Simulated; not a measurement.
Forces on Nd(SMe)3 (C₃H₉NdS₃) at its PBE-D4/def2-SVP geometry. Charge 0, multiplicity 4.

In the def2 sets Nd takes a core potential; there is no spin–orbit coupling. With an open 4f shell the SCF may have ended on a state above the lowest.

PBE-D4/def2-TZVP, largest force 0.34 eV/Å:

```xyz
16
positions Å, forces eV/Å
Nd    0.892   -0.524   -0.677    0.008    0.060    0.047
S     0.083    1.237   -2.488   -0.025   -0.028    0.247
C    -0.880    1.873   -1.064   -0.182    0.133    0.154
H    -0.794    1.257   -0.119    0.014    0.136   -0.234
H    -1.965    1.881   -1.291    0.325   -0.019    0.035
H    -0.561    2.900   -0.801   -0.055   -0.311   -0.097
S     3.383   -0.429    0.172   -0.204    0.020    0.115
C     2.562   -0.269    1.802   -0.045    0.029    0.272
H     1.432   -0.277    1.760    0.257   -0.003   -0.014
H     2.842    0.686    2.290   -0.072   -0.271   -0.188
H     2.832   -1.108    2.473   -0.070    0.228   -0.236
S    -0.946   -1.497    0.970    0.011    0.064   -0.253
C    -2.035   -1.446   -0.507   -0.234   -0.014   -0.182
H    -1.544   -1.009   -1.423   -0.127   -0.128    0.250
H    -2.924   -0.810   -0.320    0.277   -0.183   -0.020
H    -2.377   -2.464   -0.777    0.124    0.289    0.103
```

r2SCAN-D4/def2-TZVP, largest force 0.58 eV/Å:

```
Nd -0.019 0.145 0.157
S -0.024 -0.045 0.365
C -0.285 0.187 0.253
H 0.008 0.253 -0.409
H 0.557 -0.028 0.085
H -0.118 -0.539 -0.154
S -0.332 0.025 0.152
C -0.109 0.035 0.424
H 0.482 0.007 -0.011
H -0.132 -0.477 -0.304
H -0.132 0.406 -0.388
S 0.007 0.073 -0.413
C -0.351 -0.012 -0.304
H -0.225 -0.221 0.439
H 0.472 -0.318 -0.056
H 0.199 0.510 0.165
```

Wall times with 16 atoms in the input: PBE-D4/def2-TZVP single point, 1.8 min; r2SCAN-D4/def2-TZVP single point, 6.4 min. They ran on 4 threads of AMD EPYC 7R43. Launch command: `dft run in.yaml --threads 4 --pin off --events-out ev --progress --plain --max-ram 9574MiB`. Each time covers all that its run computed. The hosts were shared, and the program was a development build.
